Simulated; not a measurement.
A made-up structure of CH3OSi2 (charge +1), singlet:

| atom | x (Å) | y (Å) | z (Å) |
| --- | --- | --- | --- |
| C1 | -1.0215 | 1.0390 | -0.4364 |
| Si2 | 0.7534 | 0.6675 | 0.1625 |
| Si3 | 0.7555 | -1.9103 | 0.4497 |
| O4 | 0.5922 | -3.5686 | 0.5828 |
| H5 | -1.3918 | 2.1745 | -0.6790 |
| H6 | -1.8557 | 0.1700 | -0.6019 |
| H7 | 2.1678 | 1.4279 | 0.5222 |

It is relaxed with PBE-D4/def2-SVP and then PBE0-D4/def2-TZVP. Atoms count as bonded within 1.22 times the sum of their covalent radii (H–H: 0.88 Å). The end point is not checked to be a true minimum.

Q: Does its bonding change? (Judge from chemistry; the calculation decides.)

A: Computed: No: no bond forms or breaks.

Where it ends: The first stage lowers the energy by 1.58 eV in 7 steps. It ends as CH₃OSi₂ ([CH2][SiH][Si][O]), total charge +1:
```json
{"atom": "C1", "x (Å)": "-0.9125", "y (Å)": "0.9272", "z (Å)": "-0.3889"}
{"atom": "Si2", "x (Å)": "0.6730", "y (Å)": "0.5962", "z (Å)": "0.1441"}
{"atom": "Si3", "x (Å)": "0.6747", "y (Å)": "-1.7054", "z (Å)": "0.4012"}
{"atom": "O4", "x (Å)": "0.5292", "y (Å)": "-3.1859", "z (Å)": "0.5208"}
{"atom": "H5", "x (Å)": "-1.2430", "y (Å)": "1.9411", "z (Å)": "-0.6054"}
{"atom": "H6", "x (Å)": "-1.6577", "y (Å)": "0.1515", "z (Å)": "-0.5357"}
{"atom": "H7", "x (Å)": "1.9362", "y (Å)": "1.2753", "z (Å)": "0.4638"}
```

Labels in which every atom is bracketed show which atoms are joined, not bond orders.

For scale, one of the runs: PBE0-D4/def2-TZVP relaxation, 154 basis functions, launched by `dft run in.yaml --threads 2 --pin off --events-out ev --progress --plain --max-ram 4352MiB`. The run took about 25 s on 2 CPU threads of an Arm Neoverse V2 (shared host).
